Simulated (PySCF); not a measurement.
PySCF input:

```python
from pyscf import gto, scf, dft

mol = gto.M(
    atom='''
    Sn    0.00000000    0.00000000    0.00000000
    O    -0.00000000   -0.00000000   -1.81395677
    O     0.00000000    0.00000000    1.81395677
    ''',
    basis='def2-tzvpd',
    ecp='def2-tzvp',
    charge=0,
    spin=0,
    verbose=4,
)

mf = dft.RKS(mol, xc='mn15').density_fit(auxbasis='def2-universal-jkfit')
mf.grids.level = 4
mf.conv_tol = 1e-9
mf.max_cycle = 100
mf.max_memory = 1500
mf.kernel()
if not mf.converged:
    mf = mf.newton()
    mf.kernel(mf.make_rdm1())
mf.analyze()
```

Task: Predict the final energy.

Result: -364.12138 Eh (MN15/def2-TZVPD).
